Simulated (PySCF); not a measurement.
**Unknowns**

- geometry from GFN2-xTB
- shieldings: GIAO PBE0/pcSseg-1
- program: PySCF
- no relativistic terms, gas phase, fast rotation and ring inversion assumed for equivalent nuclei, one conformer

References, each an isolated molecule treated in the same way: 1H (31.72 ppm) and 13C (186.93 ppm) against TMS. Splittings of carbon signals by F and P are missing where no couplings were computed. Where no couplings were computed, multiplicities follow the n + 1 count of equivalent neighbours, and m marks all less simple cases (inequivalent or close neighbours, rings, F or P nearby). Shifts are as computed. Against solution values, carbons near 30 ppm lie about +3 ppm off and those near 130 ppm about +5 ppm; carbons on Cl a further +6 ppm. Of 1211 compounds with measured shifts, 218 miss one by over three times the rms of a fit or turn the order of signals round; such compounds aren't used in these exercises. Carbons bonded to Cl come out too deshielded.

(1) C5H5F3Si. 1H NMR (400 MHz, computed): δ 7.45 (m, 1H), 6.85 (m, 1H), 6.46 (m, 1H), 4.74 (m, 2H). 13C{1H} NMR (computed): δ 157.1, 153.8, 138.2, 137.4, 131.7. What is it?

(2) C5H7ClO3Si. 1H NMR (400 MHz, computed): δ 6.70 (s, 1H), 5.35 (s, 2H), 4.53 (t, 2H), 3.07 (t, 2H). 13C{1H} NMR (computed): δ 155.8 (CH), 148.7 (C), 110.6 (C), 73.0 (CH2), 33.6 (CH2). Identify the compound.

Results:

(1) `C1(C(F)(F)F)=C[SiH2]C=C1`. The formula gives 3 degrees of unsaturation (1 ring in the answer). 5 carbon signals for 5 carbons: no two carbons are equivalent. Carbon types of the structure: 2 × C, 3 × CH, leaving 2 H on heteroatoms. δC 157.1: fully substituted alkene carbon; an sp2 carbon of a C=C bond. δC 153.8, 138.2, 137.4: alkene CH; as expected for a trigonal carbon in a double bond. δC 131.7: CF3 carbon; 3 electronegative neighbours deshield it. δH 7.45, 6.85, 6.46: hydrogen on an alkene CH; olefinic region.

The data come from this structure; uniqueness wasn't tested.

(2) `O=C1OC=C([SiH2]CCl)CO1`. Rings plus π bonds: 3 (1 ring in the answer). 5 carbon signals for 5 carbons: no two carbons are equivalent. Carbon types of the structure: 2 × C, 1 × CH, 2 × CH2, leaving 2 H on heteroatoms. δC 155.8: alkene carbon bearing oxygen; an sp2 carbon further deshielded by the attached heteroatom. δC 148.7: carbonate carbon; it is a carbonyl in resonance with an O or N lone pair, the region of acids, esters and amides. δC 110.6: β carbon of an enol-ether or enamine type C=C; the O or N lone pair pushes π density onto this β carbon and shields it. δC 73.0: allylic sp3 CH2 bonded to O; the inductive effect lowers its shielding.

This is the structure that produced the data.

Of two timed runs behind this (PBE0/pcSseg-1 NMR shielding; inputs of 14 to 17 atoms), the shorter took 54 s of wall time and the longer 85 s, on one thread of AMD EPYC or Arm Neoverse V1. The hosts were shared, so the times are rough.
